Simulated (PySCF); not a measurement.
Li₂ (SMILES [Li][Li]), singlet, at a GFN2-xTB geometry (such geometries of metal compounds can be far from the true shape).

Input for PySCF:
```python
from pyscf import gto, scf, dft

mol = gto.Mole()
mol.atom = '''
    Li   -0.00000000   -0.00000000   -1.14955728
    Li    0.00000000    0.00000000    1.14955728
'''
mol.basis = 'cc-pvtz'
mol.verbose = 4
mol.build()

mf = dft.RKS(mol)
mf.xc = 'lda,vwn'
mf.kernel()
```

**Question.** Estimate the HOMO-LUMO gap that SVWN5/cc-pVTZ (PySCF) returns for this input.

**Answer.** 1.64 eV

**Question.** Predict the HOMO energy from SVWN5/cc-pVTZ.

**Answer.** -3.32 eV

**Question.** Predict the dipole moment from SVWN5/cc-pVTZ.

**Answer.** 0.00 D

**Question.** What number of basis functions does SVWN5/cc-pVTZ give?

**Answer.** 60
